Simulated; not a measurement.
Values are calculated unless marked as measured or tabulated.
Pd2+, 44 electrons, occupied as [Kr] 4d8. Level of theory: scalar-relativistic Kohn-Sham, PBE, spin-unpolarised, spherical densities, point nucleus (a radial shooting solver on a logarithmic mesh with Libxc functionals).

Radial electron density D(r) = 4 pi r^2 rho(r):

```
   r/bohr * D(r) (the largest magnitude, 74, reaches the edge; | marks zero)
 0.002759 |    *
 0.003161 |     *
 0.003621 |       *
 0.004115 |        *
 0.004715 |          *
 0.005402 |             *
 0.006139 |               *
 0.007034 |                  *
 0.008059 |                      *
 0.009159 |                         *
  0.01049 |                             *
  0.01193 |                                 *
  0.01366 |                                    *
  0.01565 |                                       *
  0.01779 |                                         *
  0.02038 |                                          *
  0.02335 |                                           *
  0.02654 |                                          *
  0.03041 |                                        *
  0.03484 |                                      *
   0.0396 |                                     *
  0.04537 |                                    *
  0.05156 |                                     *
  0.05907 |                                        *
  0.06768 |                                             *
  0.07692 |                                                 *
  0.08812 |                                                     *
    0.101 |                                                      *
   0.1147 |                                                    *
   0.1315 |                                               *
   0.1494 |                                          *
   0.1712 |                                     *
   0.1961 |                                   *
   0.2229 |                                     *
   0.2554 |                                         *
   0.2926 |                                           *
   0.3325 |                                         *
    0.381 |                                   *
   0.4365 |                           *
   0.4961 |                   *
   0.5684 |             *
    0.646 |           *
   0.7401 |           *
   0.8479 |            *
   0.9637 |            *
    1.104 |          *
    1.265 |        *
    1.438 |     *
    1.647 |   *
    1.887 | *
    2.145 |*
    2.457 |*
    2.793 *
    3.199 *
    3.666 *
    4.166 *
    4.773 *
```

D(r) has 4 maxima, at r = 0.0224, 0.0986, 0.297, 0.897 bohr, and minima at 0.0443, 0.193, 0.678 bohr, inside which lie 2.01, 11.10, 29.04 electrons.

The calculation behind this took 0.1 s on one thread (processor not recorded).
